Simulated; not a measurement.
Reactions of CH5BrGe, SMILES `[GeH3][CH2]Br`.

Gas-phase electronic energies from the program, PBE0-D4/def2-TZVP geometries. CCSD(T)/CBS is the MP2 limit (def2-TZVPP, def2-QZVPP) plus CCSD(T) − MP2 in def2-TZVPP, frozen cores. This one scheme is used for every species, atoms too. For atomizations the MP2-based limit and the directly extrapolated one differ by several kJ/mol either way, and by 10 to 25 for some Ge, Se and Sn compounds, so smaller differences from it don't rank the levels. Functionals use def2-TZVPP. No spin–orbit coupling; open shells (•) take unrestricted orbitals. Spin–orbit coupling would lower the free atoms: a little for C; clearly for Br, Ge. Bonds to Br, Ge, Se are less sure, by a few kJ/mol each and by 10 to 20 or more in all where they break to atoms, as the def2 sets lack core-valence functions. Scalar relativity is left out up to krypton. Each species was taken in one conformer, which may not be the lowest.

| reaction | r2SCAN-D4 (kJ/mol) |
| --- | --- |
| `[GeH3][CH2]Br` → `[CH2]` (triplet) + `[GeH3][Br]` | 295 |
| `[GeH3][CH2]Br` + `NB(O)Cl` → `NB(Cl)[O][GeH3]` + `CBr` | -36 |
| `[GeH3][CH2]Br` + `O=C[SeH]` → `O=C[Se][GeH3]` + `CBr` | -88 |
| `[GeH3][CH2]Br` → Br• + C• + Ge• + 5 H• | 2360 |
| `[GeH3][CH2]Br` + `OC(O)=S` → `OC(=S)[O][GeH3]` + `CBr` | -53 |
| `[GeH3][CH2]Br` + `O[SiH](O)O` → `O[SiH](O)[O][GeH3]` + `CBr` | -56 |
| `[GeH3][CH2]Br` + `N[SiH3]` → `[SiH3]N[CH2][GeH3]` + HBr | 27 |
| `[GeH3][CH2]Br` + H₂S → `S[CH2][GeH3]` + HBr | -5 |
| `[GeH3][CH2]Br` + propane → `CCCCBr` + GeH₄ | 10 |
| `[GeH3][CH2]Br` → Br• + `[CH2][GeH3]`• | 296 |

Task: Give the CCSD(T)/CBS values in the same order. (Estimate.)

Result: Computed: 326, -33, -85, 2370, -49, -52, 29, -4, 13, 320 kJ/mol.

Largest T1 diagnostic: 0.016, for `OC(O)=S`.

Wall-clock times of runs on species here (2 to 14 atoms): PBE0-D4/def2-TZVPP single point (21 runs), 0.25 to 6 s each on 2 to 4 threads, plus one NVIDIA H100 GPU for one of the runs; PBE0-D4/def2-TZVP vibrational analysis (18 runs), 1.9 s to 2.3 min each on 2 to 4 threads, plus one NVIDIA H100 GPU for one of the runs. They ran on various AMD EPYC, Arm Neoverse and Intel Xeon processors (where recorded). Some hosts and some GPUs were shared, and the program was a development build.
